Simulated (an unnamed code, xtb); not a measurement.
Gas-phase reaction R1 + R2 → P1, each structure at its B3LYP-D3(BJ)/def2-SVP stationary point, reached from a drawn start (curvature not checked).
R1, FH9O3Si4 (SMILES F[Si](O[SiH3])(O[SiH3])O[SiH3]) (charge 0, multiplicity 1):
```xyz
17

F      0.87273     0.44626    -2.36142
Si     0.32312     0.16494    -0.87437
O     -0.51383     1.47388    -0.37448
Si    -0.37484     2.78420     0.65368
O     -0.64728    -1.14676    -0.91996
Si    -2.26572    -1.55868    -0.85378
O      1.59923    -0.10452     0.10694
Si     2.38626    -1.35518     0.88803
H     -1.61289     3.59400     0.51590
H      0.81319     3.60333     0.28635
H     -0.23543     2.31070     2.05942
H     -3.01210    -0.89478    -1.95806
H     -2.35749    -3.03494    -0.99336
H     -2.84068    -1.14018     0.45546
H      3.55081    -0.77324     1.60372
H      2.85003    -2.36859    -0.09929
H      1.46509    -2.00043     1.86501
```
P1, FH11O4Si4 (SMILES F[Si](O[SiH3])(O[SiH3])O[SiH3].O) (charge 0, multiplicity 1, Z-matrix in Å and degrees):
```
Si
O 1 1.6153
F 1 1.6194 2 108.02
O 1 1.6435 2 112.86 3 117.81
O 1 1.6436 2 112.86 3 -117.80
Si 5 1.6771 1 137.92 2 109.92
Si 4 1.6772 1 137.88 2 -109.97
Si 2 1.6800 1 143.59 3 179.92
H 8 1.4844 2 111.09 1 -62.95
H 8 1.4844 9 112.42 2 -125.18
H 7 1.4861 4 106.77 1 175.24
H 6 1.4862 5 106.76 1 -175.52
H 7 1.4879 11 110.17 4 119.62
H 6 1.4880 12 110.18 5 -119.62
H 6 1.4884 12 109.95 14 -121.13
H 7 1.4884 11 109.96 13 121.13
H 8 1.4902 9 108.59 10 -120.16
H 5 2.2227 1 92.15 2 -66.62
O 18 0.9693 5 126.40 1 4.93
H 19 0.9693 18 103.02 5 -66.37
```
R2, H2O (SMILES O) (charge 0, multiplicity 1):
```xyz
3

O      0.00000     0.00000     0.40073
H      0.00000     0.75701    -0.20042
H      0.00000    -0.75701    -0.20042
```

P less R. No zero-point or thermal terms. One arrangement of each flexible species, with no search for the lowest. No counterpoise correction.

Codes used: unnamed code; xtb for the GFN methods. No computed number here is a measurement.

Problem. One of these levels gives -3.7 kJ/mol for the reaction energy. Which?
A. BLYP/def2-TZVPP
B. r2SCAN/def2-TZVPP
C. GFN2-xTB

Solution. A, BLYP/def2-TZVPP. The others give -26.4 (GFN2-xTB), -22.4 (r2SCAN/def2-TZVPP)
